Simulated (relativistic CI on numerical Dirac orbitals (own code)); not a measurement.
## Energy levels of Mc²⁷⁺

These numbers are calculated, not measured: Dirac-Coulomb-Breit CI, separate exchange-only KLI orbitals for each configuration, a model potential for QED, unscaled Slater integrals (own radial code, finite nucleus).

Configuration list (outside the closed core [Kr] 4d10 4f14 5p6 5d10): 5s2 5f8 6s2, 5s2 5f10, 5s2 5f9 6s, 5s2 5f7 6s2 7s, 5s 5f9 6s2, 5s 5f10 6s, 5f10 6s2. The list is cut by size and lacks configurations that can hold low levels.

The lowest level is 5s2 5f8 6s2 5G_6, with 33 % of that term; Hund's rules for 5s2 5f8 6s2 give 7F with J = 6, of which the calculation keeps J, while another term leads.

```csv
No.,Configuration,Term,J,E (eV),%,Lifetime (s),jj configuration (%)
1,5s2 5f8 6s2,5G,6,0.0000,33,,5f7/2^2 (84)
2,5s2 5f8 6s2,3F,4,0.8469,25,5.28e+04,5f7/2^2 (89)
3,5s2 5f8 6s2,3P,2,3.2873,25,9.86e+01,5f7/2^2 (82)
4,5s2 5f8 6s2,3P,0,6.2838,37,1.79e+01,5f7/2^2 (58)
5,5s2 5f8 6s2,7F,5,6.3363,45,2.03e-04,5f5/2^5 5f7/2^3 (84)
6,5s2 5f8 6s2,7F,6,7.0943,34,1.45e-04,5f5/2^5 5f7/2^3 (77)
7,5s2 5f8 6s2,7F,3,7.1872,32,1.65e-04,5f5/2^5 5f7/2^3 (87)
8,5s2 5f8 6s2,5D,1,8.5795,37,2.17e-04,5f5/2^5 5f7/2^3 (81)
9,5s2 5f8 6s2,5D,4,8.8765,24,1.52e-04,5f5/2^5 5f7/2^3 (84)
10,5s2 5f8 6s2,3M,10,9.6691,39,,5f5/2^5 5f7/2^3 (95)
11,5s2 5f8 6s2,3I,7,9.7267,26,3.53e-04,5f5/2^5 5f7/2^3 (97)
12,5s2 5f8 6s2,3G,5,10.7096,18,2.10e-04,5f5/2^5 5f7/2^3 (92)
13,5s2 5f8 6s2,3K,8,10.7419,33,1.38e-01,5f5/2^5 5f7/2^3 (94)
14,5s2 5f8 6s2,3L,9,11.2730,27,4.44e-02,5f5/2^5 5f7/2^3 (92)
15,5s2 5f8 6s2,3G,3,11.3416,19,2.77e-04,5f5/2^5 5f7/2^3 (89)
16,5s2 5f8 6s2,3H,5,11.5706,23,1.68e-04,5f5/2^5 5f7/2^3 (96)
17,5s2 5f8 6s2,3H,6,11.6296,28,3.18e-03,5f5/2^5 5f7/2^3 (93)
18,5s2 5f8 6s2,3F,2,12.0634,38,3.24e-04,5f5/2^5 5f7/2^3 (81)
19,5s2 5f8 6s2,3I,7,12.4721,30,2.94e-03,5f5/2^5 5f7/2^3 (94)
20,5s2 5f8 6s2,5P,2,13.0626,20,3.03e-04,5f5/2^5 5f7/2^3 (64)
21,5s2 5f8 6s2,5G,4,13.1963,23,2.01e-04,5f5/2^5 5f7/2^3 (56)
22,5s2 5f8 6s2,5D,3,13.4895,29,4.06e-04,5f5/2^5 5f7/2^3 (87)
23,5s2 5f8 6s2,5H,6,13.9095,23,5.39e-04,5f5/2^5 5f7/2^3 (80)
24,5s2 5f8 6s2,3F,2,14.0610,19,1.68e-04,5f5/2^5 5f7/2^3 (70)
25,5s2 5f8 6s2,3H,4,14.1394,34,2.13e-03,5f5/2^5 5f7/2^3 (89)
26,5s2 5f8 6s2,7F,4,14.4218,30,1.04e-04,5f5/2^4 5f7/2^4 (68)
27,5s2 5f8 6s2,3K,8,14.4477,34,7.21e-03,5f5/2^5 5f7/2^3 (88)
28,5s2 5f8 6s2,3H,5,14.8624,25,2.76e-04,5f5/2^5 5f7/2^3 (67)
29,5s2 5f8 6s2,3P,0,15.3116,35,9.57e-05,5f5/2^4 5f7/2^4 (51)
30,5s2 5f8 6s2,5F,1,15.4506,30,1.67e-04,5f5/2^5 5f7/2^3 (78)
31,5s2 5f8 6s2,3P,2,15.6865,42,8.23e-05,5f5/2^4 5f7/2^4 (63)
32,5s2 5f8 6s2,3H,6,15.7010,22,7.38e-05,5f5/2^4 5f7/2^4 (78)
33,5s2 5f8 6s2,3I,7,16.2375,30,1.49e-03,5f5/2^5 5f7/2^3 (87)
34,5s2 5f8 6s2,3G,5,16.3079,27,1.05e-04,5f5/2^4 5f7/2^4 (57)
35,5s2 5f8 6s2,1S,0,16.5180,36,1.70e-04,5f5/2^4 5f7/2^4 (48)
36,5s2 5f8 6s2,3F,3,16.9318,34,3.89e-04,5f5/2^5 5f7/2^3 (85)
37,5s2 5f8 6s2,5H,7,17.1129,42,1.45e-04,5f5/2^4 5f7/2^4 (94)
38,5s2 5f8 6s2,3I,6,17.3784,23,3.45e-04,5f5/2^5 5f7/2^3 (53)
39,5s2 5f8 6s2,3D,1,17.7542,69,5.88e-04,5f5/2^5 5f7/2^3 (84)
40,5s2 5f8 6s2,5L,10,17.7547,41,1.61e-04,5f5/2^4 5f7/2^4 (94)
41,5s2 5f8 6s2,5L,9,17.8250,52,1.82e-04,5f5/2^4 5f7/2^4 (90)
42,5s2 5f8 6s2,5L,8,17.8257,44,2.02e-04,5f5/2^4 5f7/2^4 (93)
43,5s2 5f8 6s2,5D,3,17.8932,17,7.64e-05,5f5/2^4 5f7/2^4 (75)
44,5s2 5f8 6s2,5G,4,18.1006,27,8.91e-05,5f5/2^4 5f7/2^4 (82)
45,5s2 5f8 6s2,3G,4,18.2060,25,1.69e-04,5f5/2^4 5f7/2^4 (51)
46,5s2 5f8 6s2,5H,6,18.6567,31,1.28e-04,5f5/2^4 5f7/2^4 (82)
47,5s2 5f8 6s2,5G,5,18.8045,20,8.96e-05,5f5/2^4 5f7/2^4 (91)
48,5s2 5f8 6s2,3F,2,19.2106,36,1.31e-03,5f5/2^5 5f7/2^3 (69)
49,5s2 5f9 6s,7H°,8,19.2924,45,,5f7/2^3 6s (84)
50,5s2 5f8 6s2,3N,11,19.4254,53,6.23e-04,5f5/2^4 5f7/2^4 (100)
51,5s2 5f8 6s2,3O,12,19.4822,66,1.14e+01,5f5/2^4 5f7/2^4 (99)
52,5s2 5f8 6s2,1G,4,19.5286,23,2.08e-04,5f5/2^5 5f7/2^3 (53)
53,5s2 5f8 6s2,5H,3,19.5405,37,1.23e-04,5f5/2^4 5f7/2^4 (88)
54,5s2 5f8 6s2,5I,8,19.5810,26,1.32e-04,5f5/2^4 5f7/2^4 (95)
55,5s2 5f8 6s2,3G,3,19.5872,26,4.56e-04,5f5/2^5 5f7/2^3 (55)
56,5s2 5f8 6s2,5K,9,19.6427,41,1.32e-04,5f5/2^4 5f7/2^4 (97)
57,5s2 5f8 6s2,5G,6,19.6643,21,1.19e-04,5f5/2^4 5f7/2^4 (93)
58,5s2 5f8 6s2,3G,4,19.8761,28,1.86e-04,5f5/2^4 5f7/2^4 (58)
59,5s2 5f8 6s2,5G,2,19.8798,34,9.17e-05,5f5/2^4 5f7/2^4 (85)
60,5s2 5f8 6s2,5I,7,19.9191,37,1.69e-04,5f5/2^4 5f7/2^4 (92)
61,5s2 5f8 6s2,3H,5,20.0073,29,1.78e-04,5f5/2^4 5f7/2^4 (61)
62,5s2 5f8 6s2,5P,1,20.0588,35,1.02e-04,5f5/2^4 5f7/2^4 (84)
63,5s2 5f8 6s2,3I,5,20.4661,20,1.66e-04,5f5/2^4 5f7/2^4 (74)
64,5s2 5f8 6s2,5H,4,20.7308,27,7.95e-05,5f5/2^4 5f7/2^4 (90)
65,5s2 5f8 6s2,3M,10,20.7445,70,8.15e-04,5f5/2^4 5f7/2^4 (99)
66,5s2 5f8 6s2,5P,3,20.7469,25,1.55e-04,5f5/2^4 5f7/2^4 (73)
67,5s2 5f8 6s2,3P,1,20.9311,29,9.27e-05,5f5/2^4 5f7/2^4 (70)
68,5s2 5f8 6s2,5H,7,21.0003,33,1.63e-04,5f5/2^4 5f7/2^4 (95)
69,5s2 5f8 6s2,5F,2,21.0581,25,1.10e-04,5f5/2^4 5f7/2^4 (86)
70,5s2 5f8 6s2,3H,6,21.4046,17,1.61e-04,5f5/2^4 5f7/2^4 (87)
```

Energies count from the lowest computed level; ° marks odd parity; lifetimes are radiative, by E1, M1, E2, M2 decay to levels of this space only; some are left blank where a channel outside the calculation adds to the decay or the decay crosses a small, uncertain gap. Filled j subshells are mostly left out of the jj labels.

The mean weight of the leading LS term, summed over parents, in these 70 levels is 32 %, and that of the leading jj configuration (from the same eigenvectors) 81 %, so jj coupling describes them better and the LS labels are nominal.

At this charge transitions that keep the count of f electrons are usually good to a few per cent. Terms inside the open d or f shell come out 10 to 20 % too wide with unscaled integrals. Levels that differ in their count of f electrons can be misplaced by several ten thousand cm⁻¹, since the correlation energy of f electrons is missing or only estimated; rates across such gaps can be off by orders of magnitude.

LS names give the leading component of a level, which can be under half, so a name can repeat, a term be missing and a line seem to break the LS rules.

Cost: the run behind this took 1.8 s (wall time) on one thread (processor not recorded).
